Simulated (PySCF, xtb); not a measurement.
CH12N2Si3, SMILES C[SiH](N[SiH3])N[SiH3]. Other conformers were not sampled.

Harmonic wavenumbers (cm⁻¹) from GFN2-xTB (xtb) at its own minimum, in rising order: 24, 35, 73, 78, 102, 114, 152, 194, 239, 262, 300, 327, 562, 573, 576, 581, 636, 642, 684, 739, 762, 765, 779, 797, 802, 810, 817, 838, 848, 983, 997, 1193, 1204, 1372, 1488, 1490, 2172, 2184, 2200, 2232, 2235, 2243, 2254, 3037, 3041, 3052, 3491, 3492.

Question: What does r2SCAN-D4/def2-SVP run with PySCF give at its own minimum? (The exact figures need the calculation; the answer reports its results.)

Answer: 34, 53, 73, 118, 136, 149, 175, 216, 268, 307, 335, 421, 583, 620, 668, 695, 712, 718, 728, 768, 806, 877, 902, 922, 931, 934, 939, 961, 965, 998, 1003, 1161, 1185, 1258, 1426, 1428, 2187, 2190, 2195, 2215, 2218, 2220, 2230, 3030, 3133, 3138, 3576, 3602. Paired by order, the mean absolute difference is 56 cm⁻¹ and the zero-point energies are 77.9 and 80.6 kcal/mol.
